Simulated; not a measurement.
The numbers below are computed, except where a source is named.
Task: Excited configurations of Es3+: one electron is placed in a higher orbital outside [Rn] 5f9. The ground configuration is [Rn] 5f10. Code: a radial shooting solver on a logarithmic mesh with Libxc functionals. Model: scalar-relativistic Kohn-Sham, SCAN, spin-polarised, spherical densities, finite nucleus; open shells are filled with parallel spins first (spin-orbit coupling, left out, can overturn this in heavy ions); meta-GGA in the generalised Kohn-Sham scheme; Fermi nuclear charge, rms radius 5.85 fm (estimated from 0.836 A^(1/3) + 0.57 fm). Excitation = E - E(ground); binding = E(ion) - E, where the ion is the core of charge +4; n* = 4/sqrt(2 binding) in atomic units, and the quantum defect is n - n*.

| outer orbital | excitation (eV) | binding (eV) | n* | quantum defect | eigenvalue (eV) | <r> (bohr) |
|---|---|---|---|---|---|---|
| 6d | 9.565 | 30.685 | 2.664 | 3.336 | -25.935 | 2.200 |
| 7p | 17.947 | 22.304 | 3.124 | 3.876 | -19.915 | 3.599 |
| 7d | 25.237 | 15.013 | 3.808 | 3.192 | -13.235 | 4.912 |
| 7f | 31.321 | 8.929 | 4.938 | 2.062 | -7.794 | 7.729 |

Estimate the row for 6f.

Result: excitation (eV) 26.537; binding (eV) 13.713; n* 3.984; quantum defect 2.016; eigenvalue (eV) -11.606; <r> (bohr) 4.409. The Delta-SCF ionisation energy is 40.250 eV (NIST Atomic Spectra Database: 38.8 eV, semi-empirical). Self-interaction in the functional shifts the binding energies and quantum defects, so they are the method's values and not measured ones. Open shells are spherical and high-spin; term and fine-structure splittings are not resolved. Spin-orbit splitting is averaged out at the scalar-relativistic level.

Time and hardware: 7 timed runs behind this needed 0.34 to 0.41 s of wall time each (median 0.36 s), on one thread (processor not recorded).
